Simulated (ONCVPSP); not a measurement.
PBE ONCV dataset for Fr (Z = 87), scalar-relativistic all-electron reference.

Fr (Z = 87), optimised norm-conserving Vanderbilt (ONCV), made with ONCVPSP 4.0.1 (PBE, scalar-relativistic). Core [Xe] 4f14 5d10, reference 6s2 6p6 6d1. Waves: 6s: rc 2.65 bohr, ncon 4, nbas 8, qcut 4 1/bohr, local; 6p: rc 3.40 bohr, ncon 3, nbas 8, qcut 4.7 1/bohr, 2 projectors, debl 0.4 Ha; 6d: rc 4.00 bohr, ncon 4, nbas 9, qcut 2.6 1/bohr, 1 projector; f scattering state at 0.02 Ha: rc 4.30 bohr, ncon 4, nbas 8, qcut 2.6 1/bohr, 2 projectors, debl 1.8 Ha. Local part: the s channel. Core correction: Teter function fitted to the true core (icmod 2), fcfact 0.45.

In the p channel the program set the typed energies aside and used -0.471, 0.250 Ha.

All-electron outer shells of the reference configuration (PBE, scalar-relativistic, ld1.x):

```
shell  level (eV)  outermost node (bohr)  outermost maximum (bohr)
   6s      -29.06                   0.88                      1.58
   6p      -12.81                   1.01                      1.93
   6d       -0.61                   1.29                      4.14
```

Estimate the cutoffs (Ha) at which the residual kinetic energy of the hardest occupied pseudo-wave falls to 1 and 0.1 mHa per electron.

6.1 Ha and 7.4 Ha. The cutoffs count occupied waves only; projector 2 of the f channel, the hardest unoccupied one, needs 19 Ha at the loose tolerance.

What does a ghost test show?

No bound ghost flagged; no localised positive-energy state flagged.

Which valence shell sets the plane-wave cutoff?

6s: 6 Ha for 1 mHa per electron, against 3 Ha for 6p.

Its largest configuration-test error is +1.4 meV (6s2 6p6 6d0). 3 of 4 tests not solved or not reliable.

Run time: the ONCVPSP run behind this took 5.9 s (wall time) on one thread (processor not recorded).
